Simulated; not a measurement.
Q: Isoelectronic series with 51 electrons, all held in the configuration [Kr] 4d10 5s2 5p3, which need not be the ground one along the series. Calculated with a radial shooting solver on a logarithmic mesh with Libxc functionals: scalar-relativistic Kohn-Sham, SCAN, spin-polarised, spherical densities, finite nucleus; open shells are filled with parallel spins first; meta-GGA in the generalised Kohn-Sham scheme; Fermi nuclear charge, rms radius of each element as measured or else 0.836 A^(1/3) + 0.57 fm. Total energies (hartree) and mean radii <r> (bohr):

ion,E (hartree),5p up,5s down,5s up,4d down
Bi32+,-20949.9006,0.6882,0.6516,0.6533,0.3770
Pa40+,-26181.7720,0.5878,0.5544,0.5557,0.3271
Es48+,-32195.5088,0.5123,0.4793,0.4805,0.2887
Bh56+,-39107.0474,0.4531,0.4189,0.4199,0.2582

Estimate the row of Mc64+.

A: E (hartree) -47083.3925; 5p up 0.4053; 5s down 0.3685; 5s up 0.3694; 4d down 0.2333.

Timing: 5 timed runs behind this needed 0.44 to 1.8 s of wall time each (median 0.48 s), on one thread (processor not recorded).
